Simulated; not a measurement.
Consider the formal exchange of groups at a Ge–Ge bond: digermane + `BCO` → `B[CH](O)[GeH3]` + GeH₄.

Computed with an electronic-structure code on PBE0-D4/def2-TZVP structures; ΔE is electronic, products minus reactants. CCSD(T)/CBS is the MP2 limit (def2-TZVPP, def2-QZVPP) plus CCSD(T) − MP2 in def2-TZVPP, frozen cores. Functionals use def2-TZVPP. B3LYP here is the variant with VWN-RPA as its local correlation; programs differ in this. HSE06 is defined as in plane-wave codes. For Ge outer-core shells are correlated without core-valence functions, which leaves a few kJ/mol of doubt a bond. Scalar relativity is left out up to krypton. Each species was taken in one conformer, which may not be the lowest. Close contacts that the SMILES don't draw, and that count in the energies: O···B 1.68 Å in `BCO`.

`[GeH3][GeH3]`:

Z-matrix (Å, degrees):
```
Ge
Ge 1 2.420
H 1 1.537 2 110.3
H 1 1.537 2 110.4 3 120.0
H 1 1.537 2 110.3 3 -120.0
H 2 1.537 1 110.4 3 -179.4
H 2 1.537 1 110.3 3 -59.4
H 2 1.537 1 110.3 3 60.6
```

`BCO`:

```xyz
8

B    -0.736   -0.452    0.239
C     0.445   -0.028   -0.673
O     0.646    0.336    0.766
H    -0.767   -1.553    0.701
H    -1.679    0.281    0.330
H     0.413    0.859   -1.300
H     1.241   -0.711   -0.950
H     0.437    1.268    0.886
```

`B[CH](O)[GeH3]`:

Z-matrix (Å, degrees):
```
Ge
C 1 2.133
B 1 2.434 2 37.5
H 1 1.535 2 109.3 3 -97.0
H 1 1.538 2 98.9 3 147.6
H 1 1.535 2 118.5 3 30.4
O 2 1.382 1 111.3 3 -120.3
H 2 1.094 1 98.6 3 119.3
H 3 1.195 1 111.0 2 115.0
H 3 1.200 1 93.4 2 -119.5
H 7 0.961 2 109.9 1 -74.8
```

GeH₄:

Z-matrix (Å, degrees):
```
Ge
H 1 1.534
H 1 1.534 2 109.5
H 1 1.534 2 109.5 3 -120.0
H 1 1.534 2 109.5 3 120.0
```

Q: Is it downhill or uphill in electronic energy at CCSD(T)/CBS, and by how much? (Best estimate.)

A: Computed: Uphill: ΔE = +36.0 kJ/mol.

Q: What do these levels give: B3LYP-D4, CAM-B3LYP-D4, ωB97X-V, BLYP, PBE0, r2SCAN0, HSE06, HF/def2-TZVPP, CCSD(T)/def2-TZVPP, HF/def2-QZVPP, MP2/def2-QZVPP, CCSD/CBS(def2)? (Estimate.)

A: The calculation gave: B3LYP-D4 31.5, CAM-B3LYP-D4 36.6, ωB97X-V 39.9, BLYP 33.5, PBE0 38.0, r2SCAN0 37.0, HSE06 37.7, HF/def2-TZVPP 38.1, CCSD(T)/def2-TZVPP 36.9, HF/def2-QZVPP 37.6, MP2/def2-QZVPP 36.5, CCSD/CBS(def2) 38.0 kJ/mol.

Largest T1 diagnostic among the species: 0.013.

From r2SCAN to r2SCAN0 (25 % exact exchange), in def2-TZVPP and without D4, ΔE moves by +3.7 kJ/mol. Leaving LDA and LC-ωPBE aside and taking each functional with its dispersion term where it has one, the values, not all of them listed here, spread over 12.9 kJ/mol, from BLYP-D4 to ωB97X-V. LDA lies −4.2 kJ/mol from PBE without D4. The D4 term adds −4.7 kJ/mol with B3LYP and −2.5 kJ/mol with PBE0; it sums over pairs of atoms, weighted by their polarisabilities, and B3LYP, whose exchange is more repulsive, gets the larger term.

Wall times of runs on species here (5 to 11 atoms): BLYP-D4/def2-TZVPP single point (4 runs), 0.6 to 2.5 s each on 2 to 4 threads; B3LYP-D4/def2-TZVPP single point (4 runs), 0.95 to 3.1 s each on 2 to 4 threads; CAM-B3LYP-D4/def2-TZVPP single point (4 runs), 0.9 to 3.7 s each on 2 to 4 threads; CCSD(T)/def2-TZVPP single point (4 runs), 1.9 to 37 s each on 2 to 4 threads, plus one NVIDIA H100 GPU for one of the runs; PBE0-D4/def2-TZVP relaxation (4 runs), 2.5 to 32 s each on 2 to 4 threads; PBE0-D4/def2-TZVP vibrational analysis (4 runs), 17 s to 2.5 min each on 2 to 4 threads. They ran on Arm Neoverse V2 or Intel Xeon 6975P-C (where recorded). Some hosts and some GPUs were shared, so the times are rough. The program was a development build.
